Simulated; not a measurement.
Reactions of CH7NOSi2 (`N[SiH2]C1O[SiH2]1`).

Gas-phase electronic energies from the program, PBE0-D4/def2-TZVP geometries. CBS: MP2 limit from def2 TZ/QZ plus the TZ coupled-cluster correction, frozen cores. This one scheme is used for every species, atoms too. Open shells (•) are unrestricted, without spin–orbit coupling. Spin–orbit coupling would lower the free atoms: a little for C, O, Si. Bonds to Se are less sure, by a few kJ/mol each and by 10 to 20 or more in all where they break to atoms, as the def2 sets lack core-valence functions. Scalar relativity is left out up to krypton. Each species was taken in one conformer, which may not be the lowest.

Task: Order these by ΔE at CCSD(T)/CBS, lowest first. (Best estimate.)
A. `N[SiH2]C1O[SiH2]1` → C• + 7 H• + N• + O• + 2 Si•
B. `N[SiH2]C1O[SiH2]1` + H–F → `FC1O[SiH2]1` + `N[SiH3]`
C. `N[SiH2]C1O[SiH2]1` → `NC1O[SiH2]1` + `[SiH2]`
D. `N[SiH2]C1O[SiH2]1` + H₂ → `[SiH3]C1O[SiH2]1` + NH₃
E. `N[SiH2]C1O[SiH2]1` → `C=N[SiH2][SiH2]O`
F. `N[SiH2]C1O[SiH2]1` + H₂Se → `[SeH]C1O[SiH2]1` + `N[SiH3]`

Result: E (-45.8 kJ/mol), D (+32.0 kJ/mol), F (+47.7 kJ/mol), B (+82.0 kJ/mol), C (+332.7 kJ/mol), A (+4161.8 kJ/mol).

Largest T1 diagnostic: 0.015, for `FC1O[SiH2]1`.

Wall-clock times of runs on species here (2 to 12 atoms): PBE0-D4/def2-TZVP relaxation (12 runs), 0.15 to 84 s each; PBE0-D4/def2-TZVP vibrational analysis (11 runs), 0.15 s to 10 min each. They ran on 2 to 4 threads of various AMD EPYC and Arm Neoverse processors (where recorded). Some hosts were shared with other jobs. The program was a development build.
